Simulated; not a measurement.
System: CaOFH, charge 0, singlet. CaOFH (SMILES [Ca]([F])[OH]).
B3LYP-D3(BJ)/def2-TZVP minimum from the program:
```xyz
4

Ca     0.1682     0.0397     0.1078
F      0.8960     0.7950    -1.6210
O     -1.1916    -0.8368     1.3266
H     -1.8956    -1.2539     1.8195
```

Wanted: atomisation energy (electronic, to ground-state atoms), in kcal/mol. UHF or UKS for unpaired electrons; spin-orbit terms are left out. Cores are frozen in correlated methods (noble-gas shells, and filled d and f shells in the p block). No relativity. CBS(X,Y): correlation extrapolated as X^-3, Hartree-Fock from the larger set. A bracket is a step between two methods taken in the basis named. Double hybrids freeze cores in their MP2 part. Where a partner has so few electrons that a lower coupled-cluster level is exact, that level stands in. The restricted determinant of Ca ([Ca], singlet) is unstable towards broken spin symmetry in at least one set run.

CCSD(T)/CBS(def2-TZVPP,def2-QZVPP) + [CCSDT(Q) - CCSD(T)]/def2-TZVPP gives 347.7 kcal/mol.

Problem. How far off this value is PBE/def2-TZVPD, in which direction, and how far these levels: r2SCAN/def2-TZVPD, B3LYP/def2-TZVPD, PBE0/def2-TZVPD, wB97M-V/def2-TZVPD, B2PLYP/def2-TZVPD, CCSD(T)/CBS(def2-TZVPP,def2-QZVPP)?

Solution. PBE gives 354.9 kcal/mol, 7.2 kcal/mol above it. Differences of the others: r2SCAN/def2-TZVPD 5.0; B3LYP/def2-TZVPD -6.3; PBE0/def2-TZVPD -9.5; wB97M-V/def2-TZVPD -5.4; B2PLYP/def2-TZVPD -6.9; CCSD(T)/CBS(def2-TZVPP,def2-QZVPP) -0.1 kcal/mol.
